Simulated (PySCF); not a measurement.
# Unknown compound

An unknown has the formula C₃H₁₂Si₄. Its calculated NMR data are:

1H NMR (400 MHz, computed): δ 6.49 (m, 1H), 6.29 (m, 1H), 6.17 (m, 1H), 4.90 (m, 1H), 4.84 (m, 1H), 4.16 (m, 1H), 4.14 (m, 1H), 4.04 (m, 1H), 3.95 (m, 1H), 0.41 (d, 3H).

13C{1H} NMR (computed): δ 140.5, 140.3, -6.1.

- shielding tensors at PBE0/pcSseg-1 (GIAO)
- GFN2-xTB structure
- run in PySCF 2.14
- one conformer, isolated molecule, rapidly exchanging positions averaged, no relativistic terms

Shifts are taken against calculated references (same method and geometry level): 1H (σref 31.72) and 13C (σref 186.93) against TMS.

**Question.** Choose the structure that fits.
A. C/C=C\[SiH]1[SiH2][SiH2][SiH2]1
B. [SiH3][Si@H]1CC=C[SiH2][SiH2]1
C. C#C[SiH2][Si](C)([SiH3])[SiH3]
D. C=C[Si@@H]1[SiH2][SiH2][Si@H]1C
E. C1CC12[SiH2][SiH2][SiH2][SiH2]2

**Answer.** D. 

1. Rings plus π bonds: 2 (1 ring in the answer).
2. 3 carbon signals for 3 carbons: no two carbons are equivalent.
3. Carbon types of the structure: 1 × CH, 1 × CH2, 1 × CH3, leaving 6 H on heteroatoms.
4. δC 140.5: terminal =CH2 carbon; an sp2 carbon of a C=C bond.
5. δC 140.3: alkene CH; an sp2 carbon of a C=C bond.
6. δC -6.1: methyl carbon bonded to Si; an electropositive neighbour leaves it electron-rich and shielded.
7. δH 6.49: hydrogen on an alkene CH; a vinylic proton, deshielded by the sp2 carbon and the C=C anisotropy.
8. δH 0.41: hydrogen on a methyl carbon bonded to Si; an electropositive neighbour shields it, as in TMS itself.

The others: C/C=C\[SiH]1[SiH2][SiH2][SiH2]1 would give 8 signals for carbon-bound and other non-exchanging H, not 10; C#C[SiH2][Si](C)([SiH3])[SiH3] would give 4 signals for carbon-bound and other non-exchanging H, not 10; C1CC12[SiH2][SiH2][SiH2][SiH2]2 would give 2 carbon signals, not 3; [SiH3][Si@H]1CC=C[SiH2][SiH2]1 has carbons computed at 159.5, 123.1, 18.6, with a different DEPT pattern.

Shifts are as computed. Against solution values, carbons near 30 ppm lie about +3 ppm off and those near 130 ppm about +5 ppm. Of 1211 compounds with measured shifts, 218 miss one by over three times the rms of a fit or turn the order of signals round; such compounds aren't used in these exercises. Multiplicities follow the n + 1 count of equivalent neighbours, as no J values were calculated; m marks all less simple cases, F and P coupling included.

Timing: 5 timed runs behind this (PBE0/pcSseg-1 NMR shielding; inputs of 19 atoms) took 47 to 80 s of wall time each (median 60 s), on one thread of Arm Neoverse V1. The hosts were shared with other jobs, which can slow a run.
